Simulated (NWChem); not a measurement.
System: InH5O3; SMILES of its parts O.[InH]([OH])[OH]

Parts of the log:

```
             Northwest Computational Chemistry Package (NWChem) 7.3.0
             --------------------------------------------------------

 C1  symmetry detected

                             Geometry "geometry" -> ""
                             -------------------------

 Output coordinates in angstroms (scale by  1.889725989 to convert to a.u.)

  No.       Tag          Charge          X              Y              Z
 ---- ---------------- ---------- -------------- -------------- --------------
    1 In                  49.0000     0.34414251    -0.00046199    -0.23628579
    2 H                    1.0000     1.22992483    -0.00164451    -1.64912906
    3 O                    8.0000    -0.00220518    -1.61701273     0.83262641
    4 H                    1.0000     0.72693412    -2.18659517     1.06001546
    5 O                    8.0000     0.00171671     1.61699238     0.83264668
    6 H                    1.0000     0.73223594     2.18480157     1.06004254
    7 O                    8.0000    -1.95285554     0.00268646    -0.34032718
    8 H                    1.0000    -1.96173466     0.76752967     0.25375807
    9 H                    1.0000    -1.96359094    -0.76278306     0.25374915

 Effective nuclear repulsion energy (a.u.)     426.4174946821

                                Z-matrix (autoz)
                                --------

 Units are Angstrom for bonds and degrees for angles

      Type          Name      I     J     K     L     M      Value
      ----------- --------  ----- ----- ----- ----- ----- ----------
    1 Stretch                  1     2                       1.66755
    2 Stretch                  1     3                       1.96870
    3 Stretch                  1     5                       1.96876
    4 Stretch                  1     7                       2.29936
    5 Stretch                  3     4                       0.95277
    6 Stretch                  5     6                       0.95277
    7 Stretch                  7     8                       0.96850
    8 Stretch                  7     9                       0.96901
    9 Bend                     1     3     4               119.06693
   10 Bend                     1     5     6               119.06742
   11 Bend                     1     7     8                88.99638
   12 Bend                     1     7     9                88.98268
   13 Bend                     2     1     3               123.56540
   14 Bend                     2     1     5               123.57204
   15 Bend                     2     1     7               119.49228
   16 Bend                     3     1     5               110.43902
   17 Bend                     3     1     7                81.36988
   18 Bend                     5     1     7                81.35518
   19 Bend                     8     7     9               104.33969
   20 Torsion                  2     1     3     4          49.46516
   21 Torsion                  2     1     5     6         -49.46449
   22 Torsion                  2     1     7     8        -127.82974
   23 Torsion                  2     1     7     9         127.80761
   24 Torsion                  3     1     5     6         113.37907
   25 Torsion                  3     1     7     8         108.34735
   26 Torsion                  3     1     7     9           3.98471
   27 Torsion                  4     3     1     5        -113.37976
   28 Torsion                  4     3     1     7         169.25915
   29 Torsion                  5     1     7     8          -4.00760
   30 Torsion                  5     1     7     9        -108.37025
   31 Torsion                  6     5     1     7        -169.24988

                           NWChem Geometry Optimization
                           ----------------------------

 maximum gradient threshold         (gmax) =   0.000450
 rms gradient threshold             (grms) =   0.000300
 maximum cartesian step threshold   (xmax) =   0.001800
 rms cartesian step threshold       (xrms) =   0.001200
 fixed trust radius                (trust) =   0.300000
 source of zmatrix                         =   autoz

          -------------------
          Energy Minimization
          -------------------

 Using diagonal initial Hessian
 Scaling for Hessian diagonals: bonds = 1.00  angles = 0.25  torsions = 0.10

          --------
          Step   0

                                 NWChem DFT Module
                                 -----------------

 Summary of "ao basis" -> "ao basis" (spherical)
 ------------------------------------------------------------------------------
       Tag                 Description            Shells   Functions and Types
 ---------------- ------------------------------  ------  ---------------------
 In                         def2-svp                10       26   4s4p2d
 H                          def2-svp                 3        5   2s1p
 O                          def2-svp                 6       14   3s2p1d

            General Information
            -------------------
          SCF calculation type: DFT
          Wavefunction type:  closed shell.
          No. of atoms     :     9
          No. of electrons :    50
           Alpha electrons :    25
            Beta electrons :    25
          Charge           :     0
          Spin multiplicity:     1
          Use of symmetry is: off; symmetry adaption is: off
          Maximum number of iterations: 150
          AO basis - number of functions:    93
                     number of shells:    43
          Convergence on energy requested:  1.00D-06
          Convergence on density requested:  1.00D-05
          Convergence on gradient requested:  5.00D-04

              XC Information
              --------------
                         PBE0 Method XC Functional
                     Hartree-Fock (Exact) Exchange  0.250
          PerdewBurkeErnzerhof Exchange Functional  0.750
            Perdew 1991 LDA Correlation Functional  1.000 local
           PerdewBurkeErnz. Correlation Functional  1.000 non-local

             Grid Information
             ----------------
          Grid used for XC integration:  medium
          Radial quadrature: Mura-Knowles
          Angular quadrature: Lebedev.
          Tag              B.-S. Rad. Rad. Pts. Rad. Cut. Ang. Pts.
          ---              ---------- --------- --------- ---------
          In                  1.55      123           9.0       590
          H                   0.35       45          11.0       434
          O                   0.60       49          10.0       434
          Grid pruning is: on
          Number of quadrature shells:   495
          Spatial weights used:  Erf1

      Superposition of Atomic Density Guess
      -------------------------------------

 Sum of atomic energies:        -444.62015854

      Non-variational initial energy
      ------------------------------

 Total energy =    -416.515613
 1-e energy   =   -1088.170766
 2-e energy   =     449.575260
 HOMO         =      -0.396776
 LUMO         =      -0.015538

   convergence    iter        energy       DeltaE   RMS-Dens  Diis-err
 ---------------- ----- ----------------- --------- --------- ---------
 d= 0,ls=0.0,diis     1   -418.2566424344 -6.40D+02  2.15D-02  1.33D+00
 d= 0,ls=0.0,diis     2   -418.0087749163  2.48D-01  1.37D-02  3.87D+00
 d= 0,ls=0.0,diis     3   -418.4082987247 -4.00D-01  1.49D-03  3.07D-02
 d= 0,ls=0.0,diis     4   -418.4103454531 -2.05D-03  5.84D-04  1.08D-02
 d= 0,ls=0.0,diis     5   -418.4113089947 -9.64D-04  1.11D-04  3.98D-04
  Resetting Diis
 d= 0,ls=0.0,diis     6   -418.4113450031 -3.60D-05  2.91D-05  5.62D-06
 d= 0,ls=0.0,diis     7   -418.4113455923 -5.89D-07  7.94D-06  2.34D-07

         Total DFT energy =     -418.411345592323
      One electron energy =    -1092.531183865429
           Coulomb energy =      496.282895497864
    Exchange-Corr. energy =      -44.242949621376
 Nuclear repulsion energy =      222.079892396617

[...]

      ----------------------
      Optimization converged
      ----------------------

  Step       Energy      Delta E   Gmax     Grms     Xrms     Xmax
  ---- ---------------- -------- -------- -------- -------- --------
@   17    -418.41839325 -2.9D-07  0.00004  0.00002  0.00063  0.00160
                                     ok       ok       ok       ok

                                Z-matrix (autoz)
                                --------

 Units are Angstrom for bonds and degrees for angles

      Type          Name      I     J     K     L     M      Value     Gradient
      ----------- --------  ----- ----- ----- ----- ----- ---------- ----------
    1 Stretch                  1     2                       1.70772   -0.00001
    2 Stretch                  1     3                       2.02772    0.00002
    3 Stretch                  1     5                       2.02771    0.00002
    4 Stretch                  1     7                       2.33300   -0.00004
    5 Stretch                  3     4                       0.96172    0.00003
    6 Stretch                  5     6                       0.96172    0.00003
    7 Stretch                  7     8                       0.97967   -0.00003
    8 Stretch                  7     9                       0.97966   -0.00004
    9 Bend                     1     3     4               116.89044    0.00002
   10 Bend                     1     5     6               116.88825    0.00002
   11 Bend                     1     7     8                86.45009    0.00001
   12 Bend                     1     7     9                86.44925    0.00001
   13 Bend                     2     1     3               127.87326   -0.00000
   14 Bend                     2     1     5               127.87377   -0.00000
   15 Bend                     2     1     7               123.06932   -0.00001
   16 Bend                     3     1     5               102.93975    0.00001
   17 Bend                     3     1     7                75.72585    0.00001
   18 Bend                     5     1     7                75.72792    0.00001
   19 Bend                     8     7     9               104.42010   -0.00001
   20 Torsion                  2     1     3     4          10.01249   -0.00000
   21 Torsion                  2     1     5     6          -9.99806    0.00000
   22 Torsion                  2     1     7     8        -127.64952   -0.00000
   23 Torsion                  2     1     7     9         127.64575    0.00000
   24 Torsion                  3     1     5     6         157.60781   -0.00001
   25 Torsion                  3     1     7     8         106.17447   -0.00000
   26 Torsion                  3     1     7     9           1.46974    0.00000
   27 Torsion                  4     3     1     5        -157.59347    0.00001
   28 Torsion                  4     3     1     7         131.03700   -0.00001
   29 Torsion                  5     1     7     8          -1.47161   -0.00000
   30 Torsion                  5     1     7     9        -106.17634    0.00000
   31 Torsion                  6     5     1     7        -131.02422    0.00001

                         Geometry "geometry" -> "geometry"
                         ---------------------------------

 Output coordinates in angstroms (scale by  1.889725989 to convert to a.u.)

  No.       Tag          Charge          X              Y              Z
 ---- ---------------- ---------- -------------- -------------- --------------
    1 In                  49.0000     0.47203886    -0.00058087    -0.21206109
    2 H                    1.0000     1.41285001    -0.00175057    -1.63725109
    3 O                    8.0000    -0.03717622    -1.58620470     0.94471816
    4 H                    1.0000     0.40149484    -2.42099220     0.75602330
    5 O                    8.0000    -0.03317508     1.58628010     0.94477046
    6 H                    1.0000     0.40746305     2.42000107     0.75593837
    7 O                    8.0000    -1.86091224     0.00230882    -0.22674886
    8 H                    1.0000    -1.80305572     0.77641452     0.37088047
    9 H                    1.0000    -1.80495971    -0.77196352     0.37082658

 Effective nuclear repulsion energy (a.u.)     419.7971926481

                Final and change from initial internal coordinates
                --------------------------------------------------

                                Z-matrix (autoz)
                                --------

 Units are Angstrom for bonds and degrees for angles

[...]

 Rotational Constants
 --------------------
 A=   0.134123 cm-1  (  0.192969 K)
 B=   0.129251 cm-1  (  0.185959 K)
 C=   0.092482 cm-1  (  0.133058 K)

 Temperature                      =   298.15K
 frequency scaling parameter      =   1.0000

 Zero-Point correction to Energy  =   36.298 kcal/mol  (  0.057845 au)
 Thermal correction to Energy     =   41.222 kcal/mol  (  0.065691 au)
 Thermal correction to Enthalpy   =   41.814 kcal/mol  (  0.066635 au)

 Total Entropy                    =   86.910 cal/mol-K
   - Translational                =   41.245 cal/mol-K (mol. weight = 167.9280)
   - Rotational                   =   26.400 cal/mol-K (symmetry #  =        1)
   - Vibrational                  =   19.265 cal/mol-K

 Cv (constant volume heat capacity) =   25.985 cal/mol-K
   - Translational                  =    2.979 cal/mol-K
   - Rotational                     =    2.979 cal/mol-K
   - Vibrational                    =   20.026 cal/mol-K

[normal modes left out]

 ----------------------------------------------------------------------------
 Normal Eigenvalue ||           Projected Infra Red Intensities
  Mode   [cm**-1]  || [atomic units] [(debye/angs)**2] [(KM/mol)] [arbitrary]
 ------ ---------- || -------------- ----------------- ---------- -----------
    1       -0.000 ||    0.000046           0.001         0.045       0.007
    2        0.000 ||    0.001272           0.029         1.240       0.180
    3        0.000 ||    0.000072           0.002         0.070       0.010
    4        0.000 ||    0.000582           0.013         0.567       0.082
    5        0.000 ||    0.000069           0.002         0.067       0.010
    6        0.000 ||    0.000258           0.006         0.252       0.037
    7       55.631 ||    0.000020           0.000         0.019       0.003
    8      157.122 ||    0.019084           0.440        18.604       2.700
    9      178.461 ||    0.076215           1.758        74.298      10.784
   10      192.599 ||    0.000425           0.010         0.414       0.060
   11      220.422 ||    0.073797           1.703        71.941      10.441
   12      299.100 ||    0.056132           1.295        54.721       7.942
   13      428.801 ||    0.071319           1.645        69.526      10.091
   14      442.133 ||    0.115396           2.662       112.494      16.327
   15      536.422 ||    0.067534           1.558        65.835       9.555
   16      580.617 ||    0.035715           0.824        34.817       5.053
   17      587.521 ||    0.088976           2.053        86.738      12.589
   18      724.470 ||    0.052744           1.217        51.417       7.463
   19      758.825 ||    0.077741           1.794        75.786      10.999
   20      796.708 ||    0.000062           0.001         0.060       0.009
   21      801.347 ||    0.583875          13.470       569.190      82.612
   22     1652.007 ||    0.057730           1.332        56.278       8.168
   23     1849.900 ||    0.131685           3.038       128.373      18.632
   24     3610.933 ||    0.081914           1.890        79.854      11.590
   25     3679.721 ||    0.224917           5.189       219.261      31.823
   26     3924.926 ||    0.085894           1.982        83.734      12.153
   27     3925.331 ||    0.004799           0.111         4.679       0.679
 ----------------------------------------------------------------------------
```

Level: PBE0/def2-SVP with def2 effective core potentials on In. def2 effective core potentials on In; no spin-orbit coupling.

Question: Write an input that gives this output.

Answer: This is not unique; one that fits is the input that was run:
```
start job
memory heap 200 mb stack 900 mb global 1100 mb
geometry units angstroms
  In     0.302449    -0.142804    -0.149407
  H      1.337976    -1.351958    -0.645762
  O      0.531369     0.867026     1.524990
  H      1.382767     1.245148     1.724788
  O     -0.924159     0.806048    -1.362314
  H     -0.584666     1.162724    -2.177974
  O     -1.685047    -0.699724     0.863872
  H     -2.147874    -0.133884     0.228563
  H     -1.459127    -0.105029     1.594819
end
basis spherical
  * library def2-svp
end
ecp
  In library def2-ecp
end
dft
  xc pbe0
  iterations 150
end
driver
  maxiter 120
end
task dft optimize
dft
  grid fine
  convergence energy 1d-8 density 1d-7
end
task dft freq numerical
```
